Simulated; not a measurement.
The numbers below are computed, except where a source is named.
The ytterbium ion Yb+, configuration [Xe] 4f14 6s1. Level of theory: scalar-relativistic Kohn-Sham, LDA (Slater exchange, Perdew-Wang correlation), spin-polarised, spherical densities, finite nucleus; open shells are filled with parallel spins first (spin-orbit coupling, left out, can overturn this in heavy ions); Fermi nuclear charge, rms radius 5.3108 fm (a radial shooting solver on a logarithmic mesh with Libxc functionals).

X-ray form factor f0, the Fourier transform of the density (f0(0) = 69):

| sin(theta)/lambda (1/angstrom) | f0 (electrons) |
|---|---|
| 0.05 | 68.110 |
| 0.1 | 65.797 |
| 0.15 | 62.712 |
| 0.2 | 59.294 |
| 0.25 | 55.770 |
| 0.3 | 52.295 |
| 0.4 | 45.896 |
| 0.5 | 40.464 |
| 0.6 | 35.901 |
| 0.8 | 28.693 |
| 1 | 23.474 |
| 1.25 | 19.172 |
| 1.5 | 16.503 |
| 2 | 13.000 |

Timing: the calculation behind this took 0.4 s of wall time on one thread of Arm Neoverse N1. The host was shared, so the time is rough.
